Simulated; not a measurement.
Gas-phase electronic energies from the program, PBE0-D4/def2-TZVP geometries. CBS: MP2 limit from def2 TZ/QZ plus the TZ coupled-cluster correction, frozen cores. DFT in def2-TZVPP. B3LYP here is the variant with VWN-RPA as its local correlation; programs differ in this. Elements past krypton have def2 core potentials. For Ge, Sn outer-core shells are correlated without core-valence functions, which leaves a few kJ/mol of doubt a bond. Scalar relativity is left out up to krypton. Each species was taken in one conformer, which may not be the lowest.

`[CH3][GeH]` + `SC[O][SnH3]` → `[SH][GeH]` + `CC[O][SnH3]`  (redistribution)

`[CH3][GeH]`:

```xyz
6

C     0.361   -0.112   -0.415
Ge   -1.455   -0.282    0.379
H     0.598    0.950   -0.550
H     0.454   -0.626   -1.372
H     1.106   -0.505    0.284
H    -1.064    0.575    1.674
```

`SC[O][SnH3]`:

Cartesian coordinates in Å:
```
S -1.440 -0.073 1.367
C -1.279 -0.067 -0.453
O -0.042 -0.447 -0.927
Sn 1.598 0.310 -0.090
H -1.286 -1.399 1.522
H -2.039 -0.735 -0.867
H -1.547 0.965 -0.721
H 2.044 -0.630 1.255
H 2.703 0.133 -1.374
H 1.287 1.943 0.289
```

`[SH][GeH]`:

Z-matrix (Å, degrees):
```
S
Ge 1 2.225
H 1 1.342 2 100.2
H 2 1.595 1 93.7 3 -0.0
```

`CC[O][SnH3]`:

Z-matrix (Å, degrees):
```
C
C 1 1.511
H 1 1.092 2 110.3
H 1 1.093 2 110.7 3 120.2
H 1 1.092 2 110.3 3 -119.5
O 2 1.408 1 109.1 3 59.7
H 2 1.102 1 109.5 3 -61.9
H 2 1.102 1 109.5 3 -178.6
Sn 6 1.967 2 118.9 1 179.9
H 9 1.709 6 107.5 2 -60.2
H 9 1.709 6 107.5 2 59.2
H 9 1.699 6 103.9 2 179.5
```

| level | ΔE (kcal/mol) |
| --- | --- |
| B3LYP-D4 | -29.4 |
| B2PLYP | -29.9 |
| PBE | -29.5 |
| HF/CBS(def2) | -30.7 |

What does CCSD(T)/CBS give? (Best estimate.)

The program gave: -28.4 kcal/mol. The listed levels differ from it by -1.0, -1.5, -1.1, -2.3 kcal/mol.

Largest T1 diagnostic among the species: 0.015.

The D4 term adds +1.1 kcal/mol with B3LYP and +0.6 kcal/mol with PBE0; it sums over pairs of atoms, weighted by their polarisabilities, and B3LYP, whose exchange is more repulsive, gets the larger term. In def2-TZVPP, CCSD(T) changes the Hartree–Fock value by +2.4 kcal/mol (the triples alone add +0.1 kcal/mol) and MP2 changes it by +2.4 kcal/mol.

CCSD(T)/CBS has its own doubt, a few kJ/mol and more with outer-core shells, so smaller differences from it don't rank the levels.

Wall times of runs on species here (4 to 12 atoms): PBE0-D4/def2-TZVPP single point (4 runs), 1.6 to 4.1 s each; B3LYP-D4/def2-TZVPP single point (4 runs), 1.5 to 6.5 s each; PBE0-D4/def2-TZVP relaxation (4 runs), 8.5 to 28 s each; PBE0-D4/def2-TZVP vibrational analysis (3 runs), 21 s to 2.9 min each; CCSD(T)/def2-TZVPP single point (4 runs), 6 s to 4.6 min each. They ran on 2 to 4 threads of AMD EPYC 7R13 or Arm Neoverse V1 (where recorded). Some hosts were shared with other jobs. The program was a development build.
